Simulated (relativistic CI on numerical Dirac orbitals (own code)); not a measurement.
# Energy levels of At²⁺

These numbers are calculated, not measured: Dirac-Coulomb-Breit CI, orbitals from a KLI potential per configuration, QED by a radiative potential, valence Slater integrals scaled by 0.85, P86 correlation energy added to each configuration (own radial code, finite nucleus).

Configuration list (outside the closed core [Xe] 4f14 5d10): 6s2.6p3, 6s2.6p2.6d, 6s.6p4, 6s2.6p2.7s, 6s2.6p2.6f, 6p5, 6s2.6p2.7p, 6s.6p3.6d, 6s2.6p2.8s, 6s2.6p2.5f, 6s2.6p2.7d, 6s2.6p2.8p, 6s2.6p2.9s, 6s2.6p2.5g, 6s.6p3.6f, 6s2.6p2.8d, 6s2.6p2.9p, 6s2.6p2.7f, 6s2.6p.5f.6d, 6s.6p3.7s, 6s2.6p.6d.6f, 6p4.7s, 6s.6p2.6d2, 6p4.6d, 6s.6p3.5f, 6s2.6p.6d2, 6s2.6d3, 6s2.6d2.7s, 6s2.6d2.6f, 6s2.6d2.7p, 6s.6p.6d3, 6s2.6p.5f2, 6s2.5f2.6d, 6s2.5f2.7s, 6s2.5f2.6f, 6s2.5f2.7p, 6s.6p.5f2.6d, 6s2.6p.6f2, 6s2.6d.6f2, 6s2.6f2.7s, 6s2.6f3, 6s2.6f2.7p, 6s.6p.6d.6f2, 6p3.6d2, 6p2.6d3, 6p2.6d2.7s, 6p2.6d2.6f, 6p2.6d2.7p, 6s2.6p.7s2, 6s2.6d.7s2, 6s2.6f.7s2, 6s2.7s2.7p, 6s.6p.6d.7s2, 6s2.6p.6d.7s, 6s2.6d.6f.7s, 6s2.6d.7s.7p, 6s.6p.6d2.7s. Double excitations out of closed p, d and f shells are left out; levels of such configurations are missing from the list, as are those of other unlisted configurations, and high levels can miss mixing partners. These lack a partner that the ground configuration has and come out too high: 6s2.6p2.8s, 6s2.6p2.5f, 6s2.6p2.7d, 6s2.6p2.8p, 6s2.6p2.9s.

The lowest level is 6s2.6p3 4S°_3/2, with 44 % of that term; Hund's rules for 6s2.6p3 give 4S° with J = 3/2, in agreement.

```tsv
No.	Configuration	Term	J	E (cm⁻¹)	%	Landé g
1	6s2.6p3	4S°	3/2	0.0	44	1.522
2	6s2.6p3	2D°	3/2	23224.7	51	1.346
3	6s2.6p3	2D°	5/2	29278.8	97	1.200
4	6s2.6p3	2P°	1/2	37822.8	98	0.666
5	6s2.6p3	2P°	3/2	61661.5	58	1.267
6	6p2(3P).7s	4P	1/2	97286.8	55	2.075
7	6p2(3P).6d	4F	3/2	97473.7	40	0.796
8	6p2(3P).6d	4P	5/2	100461.9	21	1.329
9	6s.6p4(3P)	4P	5/2	111080.9	45	1.359
10	6p2(3P).6d	4F	3/2	117997.0	29	1.113
11	6s.6p4(3P)	4P	1/2	120483.3	37	2.190
12	6p2(3P).7p	4D°	1/2	120497.2	44	0.675
13	6p2(3P).7s	4P	3/2	122491.7	64	1.649
14	6p2(3P).6d	4D	1/2	122845.4	31	0.905
15	6p2(1D).6d	2F	5/2	122897.1	51	0.956
16	6p2(3P).6d	4F	7/2	123882.2	59	1.286
17	6p2(3P).6d	2P	3/2	124457.0	24	1.282
18	6p2(3P).6d	4D	1/2	125075.1	39	0.740
19	6p2(3P).6d	4D	3/2	125097.8	38	1.205
20	6p2(1D).6d	2F	7/2	127047.7	44	1.167
21	6p2(1D).6d	2D	5/2	127507.6	22	1.220
22	6p2(3P).7p	4D°	3/2	127890.2	27	1.340
23	6p2(1D).7s	2D	5/2	128903.0	38	1.350
24	6p2(3P).6d	4F	9/2	129201.8	53	1.230
25	6p2(1D).7s	2D	3/2	129290.3	41	1.074
26	6p2(1D).6d	2D	5/2	135593.8	31	1.309
27	6p2(1D).6d	2G	7/2	138930.6	45	1.054
28	6p2(3P).6d	2P	1/2	139364.4	55	0.921
29	6p2(3P).6d	2D	5/2	139938.2	36	1.187
30	6p2(3P).6d	2D	3/2	140082.3	39	0.994
31	6s.6p4(3P)	4P	3/2	142114.3	36	1.431
32	6s.6p4(3P)	4P	1/2	144583.3	28	2.058
33	6p2(3P).5f	4G°	5/2	144653.3	39	0.838
34	6p2(1S).5f	2F°	7/2	145730.9	23	1.151
35	6p2(3P).7p	2S°	1/2	145949.4	35	1.544
36	6p2(3P).7p	4D°	3/2	147532.4	57	1.185
37	6s.6p4(1D)	2D	3/2	147870.7	34	0.983
38	6s.6p4(1D)	2D	5/2	150997.3	36	1.296
39	6p2(3P).7p	4D°	5/2	152055.3	45	1.172
40	6p2(3P).7p	4P°	5/2	153112.6	36	1.392
41	6p2(3P).7p	2D°	3/2	153416.8	45	1.357
42	6p2(3P).7p	4P°	1/2	154391.1	51	1.868
43	6p2(3P).8s	4P	1/2	154983.2	53	2.032
44	6p2(3P).7p	4P°	3/2	155769.1	43	1.318
45	6p2(1D).6d	2F	7/2	156990.9	48	1.250
46	6p2(3P).7d	4F	3/2	157419.2	36	0.830
47	6p2(3P).7s	4P	5/2	158327.6	47	1.391
48	6p2(1D).7p	2F°	7/2	158565.2	49	1.280
49	6p2(1D).6d	2G	9/2	158835.2	52	1.215
50	6p2(1D).6d	2P	1/2	158896.7	55	1.032
51	6p2(1D).7p	2P°	3/2	159118.8	56	1.341
52	6p2(1D).7s	2D	3/2	160084.2	36	1.147
53	6p2(3P).6d	4P	1/2	160105.6	28	1.855
54	6p2(3P).7d	4D	5/2	160142.4	21	1.210
55	6p2(1D).7p	2D°	5/2	160603.8	56	1.202
56	6p2(3P).7p	2P°	1/2	161918.0	55	0.754
57	6s.6p4(3P)	2P	3/2	163728.3	29	1.128
58	6p2(3P).8p	4D°	1/2	164776.5	32	0.706
59	6p2(3P).6d	2F	7/2	164786.1	55	1.086
60	6p2(3P).8p	4D°	3/2	167033.5	23	1.336
61	6p2(3P).6d	2D	5/2	167724.5	29	1.120
62	6p2(3P).5f	2D°	5/2	168431.9	33	0.894
63	6p2(3P).5f	4G°	7/2	168628.2	52	1.056
64	6p2(3P).5f	4G°	9/2	169109.1	54	1.220
65	6p2(3P).5f	4D°	7/2	169969.0	37	1.174
66	6p2(1D).6d	2P	3/2	170181.2	30	1.263
67	6p2(1S).7s	2S	1/2	170506.6	61	1.880
68	6p2(1D).5f	2G°	7/2	170645.6	36	1.040
69	6p2(1S).6f	2F°	5/2	170728.0	23	0.907
70	6p2(3P).5f	4F°	3/2	171349.0	63	0.618
```

Energies count from the lowest computed level; ° marks odd parity. Percentages are summed over parent terms; the parents shown are those of the largest component, closed shells are left out there.

The mean weight of the leading LS term, summed over parents, in these 70 levels is 43 %, and that of the leading jj configuration (from the same eigenvectors) 73 %, so jj coupling describes them better and the LS labels are nominal.

For a near-neutral ion this model can misplace configurations by up to about 10,000 cm⁻¹ (more where the count of f electrons changes) and terms by 10 to 25 % of their spread. Rates follow the energies as ν³ (E1, M1) or ν⁵ (E2), so they and the lifetimes can be off by large factors. The fine structure of a lone outer electron comes out too small, for d and f at times inverted, and misplaced configurations move strength between like terms.

LS names give the leading component of a level, which can be under half, so a name can repeat, a term be missing and a line seem to break the LS rules.

The run behind this needed 12 s of wall time on one thread of Intel Xeon 6975P-C (Granite Rapids). The host was shared, so the time is rough.
